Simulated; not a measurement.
Computed with an electronic-structure code on PBE0-D4/def2-TZVP structures; ΔE is electronic, products minus reactants. CCSD(T)/CBS adds triple-zeta CCSD(T) − MP2 to the extrapolated MP2 energy (def2 sets, frozen cores). This one scheme is used for every species. DFT in def2-TZVPP. B3LYP here is the variant with VWN-RPA as its local correlation; programs differ in this. Each species was taken in one conformer, which may not be the lowest.

Reaction (substitution at a C–O bond): `BCC(C)O` + NH₃ → `BCC(C)N` + H₂O

| level | ΔE (kcal/mol) | difference from CCSD(T)/CBS |
| --- | --- | --- |
| PBE-D4 | -0.7 | 0.7 |
| r2SCAN-D4 | 0.0 | 1.4 |
| PBE0-D4 | -1.0 | 0.4 |
| B3LYP-D4 | -0.1 | 1.3 |
| ωB97X-V | -0.1 | 1.3 |
| ωB97M-V | -0.3 | 1.1 |
| B2PLYP | 0.1 | 1.5 |
| PBE | -0.2 | 1.2 |
| r2SCAN | 0.2 | 1.6 |
| PBE0 | -0.5 | 0.9 |
| B3LYP | 0.8 | 2.2 |
| HF/def2-TZVPP | 1.5 | 2.9 |
| MP2/def2-TZVPP | -1.7 | -0.3 |
| SCS-MP2/def2-TZVPP | -0.8 | 0.6 |
| CCSD/def2-TZVPP | -0.6 | 0.8 |
| CCSD(T)/def2-TZVPP | -0.8 | 0.6 |
| HF/def2-QZVPP | 1.4 | 2.8 |
| MP2/def2-QZVPP | -2.1 | -0.7 |
| SCS-MP2/def2-QZVPP | -1.2 | 0.2 |
| HF/CBS(def2) | 1.4 | 2.8 |
| MP2/CBS(def2) | -2.3 | -0.9 |
| CCSD/CBS(def2) | -1.2 | 0.2 |
| CCSD(T)/CBS | -1.4 | 0 |

Largest T1 diagnostic among the species: 0.010.

In def2-TZVPP, CCSD(T) changes the Hartree–Fock value by −2.4 kcal/mol (the triples alone add −0.2 kcal/mol) and MP2 changes it by −3.2 kcal/mol. The D4 term adds −0.9 kcal/mol with B3LYP and −0.5 kcal/mol with PBE0; it sums over pairs of atoms, weighted by their polarisabilities, and B3LYP, whose exchange is more repulsive, gets the larger term.

CCSD(T)/CBS has its own doubt, a few kJ/mol and more with outer-core shells, so smaller differences from it don't rank the levels.

Wall-clock times of runs on species here (3 to 15 atoms): B97M-V/def2-TZVPP single point (2 runs), 0.55 to 1.2 s each on 2 threads; B3LYP-D4/def2-TZVPP single point (4 runs), 0.25 to 6.5 s each on 2 to 4 threads; CCSD(T)/def2-QZVPP single point (2 runs), 1.4 to 10 s each on 2 threads; CCSD(T)/def2-TZVPP single point (4 runs), 0.3 s to 17 min each on 2 to 4 threads. They ran on various AMD EPYC and Arm Neoverse processors (where recorded). Some hosts were shared, so the times are rough. The program was a development build.
